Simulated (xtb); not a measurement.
xtb input:

```bash
xtb mol.xyz --gfn 2 --ohess tight --chrg 0 --uhf 2
```
mol.xyz:
```
4

Nb     0.18233822    -0.18263007     0.25413422
F      1.76610584    -0.18677309    -0.57307803
F     -0.98569630    -0.36723365     1.52390516
F     -0.93577746     0.77589945    -1.19883013
```

**Question.** Predict the final energy.

**Answer.** -16.14878 Eh (GFN2-xTB).
